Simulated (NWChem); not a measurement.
```
                     SMILES          formula  geometry optimised at
-  ------------------------  ---------------  ---------------------
A             [CH3][Sn][OH]  CH4OSn, singlet          PBE0/def2-SVP
B  [O]=[Mo](=[S])([Cl])[Cl]          MoSOCl2          PBE0/def2-SVP
C  [NH]=[W](=[NH])([OH])[F]          WN2H3OF          PBE0/def2-SVP
D            FC(F)(F)[SiH3]          CH3F3Si    PBE-D3(BJ)/def2-SVP
```

**Question.** Rank by dipole moment, lowest first, as NWChem gives it at PBE/def2-SVP; def2 core potentials past Kr. Flexible species stand in one conformer each, which need not be the lowest.

**Answer.** B (0.82 D), A (1.23 D), D (1.70 D), C (3.18 D)
